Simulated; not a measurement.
Species: trichloro(trichlorogermylmethyl)silane, CH2Cl6GeSi, net charge 0, singlet state. 
Geometry from a B3LYP-D3(BJ)/def2-TZVP optimisation:
SMILES: [CH2]([Si](Cl)(Cl)Cl)[Ge]([Cl])([Cl])[Cl]
```xyz
11

Cl     1.5200    -1.4566     2.0625
Si     1.7745    -0.3644     0.3593
Cl     3.5569    -0.8884    -0.4974
Cl     1.8225     1.6214     0.8216
C      0.4090    -0.7272    -0.8439
Ge    -1.3282     0.0960    -0.5148
Cl    -2.8504    -1.0377    -1.5287
Cl    -1.3674     2.0965    -1.2929
Cl    -1.8436     0.1700     1.5659
H      0.7092    -0.3900    -1.8380
H      0.2491    -1.8061    -0.8846
```
Charge 0, spin multiplicity 1.

Quantity: atomisation energy (electronic, to ground-state atoms), in eV. Correlated levels leave the core frozen unless marked. Open shells are spin-unrestricted. Spin-orbit coupling is left out. The frozen core is the preceding noble-gas configuration, with the filled d and f shells of earlier blocks. Non-relativistic. The coupled-cluster limit lacks core correlation, which all-electron functionals hold. CBS marks a two-point X^-3 extrapolation of the correlation energy; Hartree-Fock from the larger set. The bracket is a focal-point correction in the basis named.

```
level           program  atomisation energy (eV)
--------------  -------  -----------------------
HF/STO-3G       unnamed                    35.45
HF/def2-SVP     unnamed                    28.01
HF/def2-QZVPP   unnamed                    28.33
PBE/def2-TZVPD  unnamed                    38.84
```

Task: What does RI-MP2/CBS(def2-TZVPPD,def2-QZVPPD)+[CCSD(T)-MP2]/def2-TZVPPD give?

Result: 38.82 eV
